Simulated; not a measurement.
Problem. Coulomb parameter of the 4d shell of neutral zirconium in the model configuration [Kr] 4d1 5s2 5p1, as a second difference U = [E(n + 0.5) + E(n - 0.5) - 2 E(n)] / (0.5)^2 with all orbitals relaxed. "Bare": the charge of the atom changes with n. "Screened": the 5p shell takes up the change at fixed total charge, which measures U(4d,4d) + U(5p,5p) - 2 U(4d,5p). Calculated with a radial shooting solver on a logarithmic mesh with Libxc functionals: scalar-relativistic Kohn-Sham, PBE, spin-unpolarised, spherical densities, finite nucleus; Fermi nuclear charge, rms radius 4.2694 fm. Estimate both.

Solution. U(bare) = 7.919 eV, U(screened by 5p) = 1.946 eV, against the Slater integral F0(4d,4d) = 11.982 eV with frozen orbitals. The step up makes a negative ion, whose loosely bound charge lowers the bare value.

Cost: 5 timed runs behind this took 0.1 to 0.12 s of wall time each (median 0.11 s), on one thread (processor not recorded).
